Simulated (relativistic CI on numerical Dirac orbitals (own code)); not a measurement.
**Line list: Electric-dipole lines, Lr⁹⁹⁺**

Method of calculation: Dirac-Coulomb-Breit CI, separate exchange-only KLI orbitals for each configuration, model QED (radiative potential, 1s self-energy scaled to tabulated hydrogen-like ionisation energies), unscaled Slater integrals (own radial code, finite nucleus).

Configurations in the expansion (outside the closed core 1s2): 2s2, 2s 2p, 2p2, 2p 3s, 2p 3p, 2s 3s, 2s 3p, 2s 3d, 2s 4s, 2s 4p, 2s 4d, 2s 4f, 3s2, 3s 3p, 3p2. Levels of other configurations are missing.

| λ vac (Å) | Lower | Upper | A (s⁻¹) | E lower (eV) | E upper (eV) |
| --- | --- | --- | --- | --- | --- |
| 0.3655 | 2s 2p 3P°_1 [3] | 2s 4d 3D_2 [38] | 2.61e+15 | 353.8 | 34277.9 |
| 0.4533 | 2s 2p 3P°_2 [5] | 2p 3p 3D_3 [45] | 1.37e+15 | 7623.1 | 34973.0 |
| 0.4546 | 2s2 1S_0 [1] | 2s 3p 1P°_1 [20] | 1.83e+15 | 0.0 | 27272.3 |
| 0.4549 | 2s 2p 3P°_1 [3] | 2p 3p 3D_2 [23] | 1.16e+15 | 353.8 | 27608.8 |
| 0.4593 | 2s 2p 3P°_0 [2] | 2s 3d 3D_1 [21] | 4.62e+15 | 312.7 | 27305.9 |
| 0.4600 | 2s 2p 3P°_1 [3] | 2s 3d 3D_2 [22] | 7.06e+15 | 353.8 | 27308.9 |
| 0.4600 | 2s 2p 3P°_1 [3] | 2s 3d 3D_1 [21] | 2.18e+15 | 353.8 | 27305.9 |
| 0.4615 | 2s 2p 3P°_2 [5] | 2s 4d 3D_3 [39] | 2.13e+15 | 7623.1 | 34486.8 |
| 0.4639 | 2s 2p 1P°_1 [6] | 2s 4d 1D_2 [40] | 1.96e+15 | 7769.8 | 34495.6 |
| 0.4921 | 2s 2p 3P°_2 [5] | 2p 3p 3P_1 [30] | 3.15e+15 | 7623.1 | 32820.6 |
| 0.4921 | 2s 2p 3P°_2 [5] | 2p 3p 3D_2 [29] | 1.87e+15 | 7623.1 | 32819.2 |
| 0.4943 | 2s2 1S_0 [1] | 2s 3p 3P°_1 [13] | 2.43e+15 | 0.0 | 25083.5 |
| 0.4950 | 2s 2p 1P°_1 [6] | 2p 3p 3D_2 [29] | 1.86e+15 | 7769.8 | 32819.2 |
| 0.4952 | 2s 2p 3P°_1 [3] | 2p 3p 3D_1 [17] | 2.50e+15 | 353.8 | 25392.3 |
| 0.6146 | 2s 2p 3P°_2 [5] | 2s 3d 3D_3 [25] | 6.47e+15 | 7623.1 | 27797.2 |
| 0.6183 | 2s 2p 1P°_1 [6] | 2s 3d 1D_2 [26] | 5.78e+15 | 7769.8 | 27822.0 |
| 0.6298 | 2s 2p 3P°_2 [5] | 2s 3d 3D_2 [22] | 1.02e+15 | 7623.1 | 27308.9 |
| 0.7155 | 2s 2p 3P°_2 [5] | 2s 3s 3S_1 [11] | 1.23e+15 | 7623.1 | 24950.2 |
| 0.7172 | 2p2 3P_2 [9] | 2p 3s 1P°_1 [28] | 1.22e+15 | 15433.9 | 32722.3 |
| 0.7197 | 2p2 1D_2 [8] | 2p 3s 3P°_1 [16] | 1.20e+15 | 8098.7 | 25325.1 |
| 1.3485 | 2s 3p 3P°_1 [13] | 2s 4d 3D_2 [38] | 4.59e+14 | 25083.5 | 34277.9 |
| 1.5873 | 2s 2p 3P°_2 [5] | 2p2 3P_2 [9] | 3.37e+14 | 7623.1 | 15433.9 |
| 1.5950 | 2s 2p 1P°_1 [6] | 2p2 1S_0 [10] | 6.91e+14 | 7769.8 | 15543.3 |
| 1.5950 | 2s 2p 3P°_0 [2] | 2p2 3P_1 [7] | 2.23e+14 | 312.7 | 8085.9 |
| 1.5957 | 2s2 1S_0 [1] | 2s 2p 1P°_1 [6] | 4.39e+14 | 0.0 | 7769.8 |
| 1.5984 | 2s 3s 3S_1 [11] | 2p 3s 3P°_2 [27] | 3.26e+14 | 24950.2 | 32706.9 |
| 1.6009 | 2s 2p 3P°_1 [3] | 2p2 1D_2 [8] | 3.25e+14 | 353.8 | 8098.7 |
| 1.6027 | 2s 3p 3P°_1 [13] | 2p 3p 3D_2 [29] | 3.28e+14 | 25083.5 | 32819.2 |
| 1.6075 | 2s 3p 3P°_2 [19] | 2p 3p 3D_3 [45] | 3.27e+14 | 27260.3 | 34973.0 |
| 1.6177 | 2s 2p 1P°_1 [6] | 2p2 3P_2 [9] | 3.20e+14 | 7769.8 | 15433.9 |
| 1.7157 | 2s 3p 3P°_2 [19] | 2s 4d 3D_3 [39] | 6.88e+14 | 27260.3 | 34486.8 |
| 1.7165 | 2s 3p 1P°_1 [20] | 2s 4d 1D_2 [40] | 6.17e+14 | 27272.3 | 34495.6 |
| 1.7238 | 2s 3d 3D_1 [21] | 2s 4f 3F°_2 [42] | 1.24e+15 | 27305.9 | 34498.5 |
| 1.7249 | 2s 3d 3D_2 [22] | 2s 4f 3F°_3 [41] | 1.37e+15 | 27308.9 | 34496.9 |
| 1.8238 | 2s 3d 3D_3 [25] | 2s 4f 3F°_4 [43] | 1.37e+15 | 27797.2 | 34595.3 |
| 1.8298 | 2s 3d 1D_2 [26] | 2s 4f 1F°_3 [44] | 1.30e+15 | 27822.0 | 34597.7 |
| 2.0505 | 2s 3p 3P°_2 [19] | 2s 4s 3S_1 [31] | 3.20e+14 | 27260.3 | 33306.9 |
| 5.3672 | 2s 3s 3S_1 [11] | 2s 3p 3P°_2 [19] | 5.45e+13 | 24950.2 | 27260.3 |
| 5.4146 | 2p 3s 3P°_0 [15] | 2p 3p 3P_1 [24] | 3.57e+13 | 25322.0 | 27611.9 |
| 5.4291 | 2p 3s 3P°_1 [16] | 2p 3p 3D_2 [23] | 5.14e+13 | 25325.1 | 27608.8 |
| 5.4713 | 2p 3s 3P°_2 [27] | 2p 3p 3D_3 [45] | 5.19e+13 | 32706.9 | 34973.0 |
| 5.4976 | 2s 3s 1S_0 [12] | 2s 3p 1P°_1 [20] | 3.38e+13 | 25017.1 | 27272.3 |
| 5.5714 | 2s 3p 3P°_1 [13] | 2s 3d 3D_2 [22] | 3.36e+13 | 25083.5 | 27308.9 |
| 13.024 | 2s 4s 3S_1 [31] | 2s 4p 3P°_2 [35] | 1.32e+13 | 33306.9 | 34258.8 |
| 13.477 | 2s 4p 3P°_1 [33] | 2s 4d 3D_2 [38] | 1.04e+13 | 33357.9 | 34277.9 |

Terms are leading LS components. Brackets give the number of a level in order of energy, since labels repeat. The list gives strong lines, with weight on those to low levels, without lines whose two gauges differ by over a factor of 2.5, among the lowest 48 of 58 levels, so that lines to higher ones, which can be the strongest, are missing. Levels whose partners in the same complex of configurations lie outside the list can be far off, and so can their lines. Rates are taken at the computed energies, electric ones in the length gauge.

At this charge energies of transitions that change n are usually good to better than 1 %, and those within a shell (Δn = 0) to a few per cent.

LS names give the leading component of a level, which can be under half, so a name can repeat, a term be missing and a line seem to break the LS rules.

The run behind this took 1.1 s of wall time on one thread (processor not recorded).
